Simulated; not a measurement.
Consider the hydrogenolysis of a B–F bond: `CNBF` + H₂ → `BNC` + H–F.

Isolated molecules relaxed with PBE0-D4/def2-TZVP; ΔE leaves out vibrations. CCSD(T)/CBS adds triple-zeta CCSD(T) − MP2 to the extrapolated MP2 energy (def2 sets, frozen cores). This one scheme is used for every species. DFT in def2-TZVPP. One conformer a species, not always the lowest.

```json
{"species": "`CNBF`", "revPBE energy (Eh)": "-220.67093"}
{"species": "H₂", "revPBE energy (Eh)": "-1.17659"}
{"species": "`BNC`", "revPBE energy (Eh)": "-121.34879"}
{"species": "H–F", "revPBE energy (Eh)": "-100.45745"}
```

**Question.** Work out ΔE.

**Answer.** ΔE = (-121.34879) + (-100.45745) − (-220.67093) − (-1.17659) = 0.04128 Eh = +1.12 eV. CCSD(T)/CBS gives +1.11 eV.

Largest T1 diagnostic among the species: 0.012.

At CCSD(T), def2-SVP lies +0.18 eV from the extrapolated value and def2-TZVPP +0.02 eV. From r2SCAN to r2SCAN0 (25 % exact exchange), in def2-TZVPP and without D4, ΔE moves by −0.04 eV. Leaving LDA and LC-ωPBE aside and taking each functional with its dispersion term where it has one, the values, not all of them listed here, spread over 0.12 eV, from HSE06-D4 to B97M-V. LDA lies +0.06 eV from PBE without D4.

Wall-clock times of runs on species here (2 to 9 atoms): CCSD(T)/def2-SVP single point (4 runs), 0.1 to 2.5 s each; PBE0-D4/def2-TZVP vibrational analysis (4 runs), 0.15 s to 1.8 min each. They ran on 2 to 4 threads of AMD EPYC 7R13 or Arm Neoverse V2 (where recorded). Some hosts were shared, so the times are rough. The program was a development build.
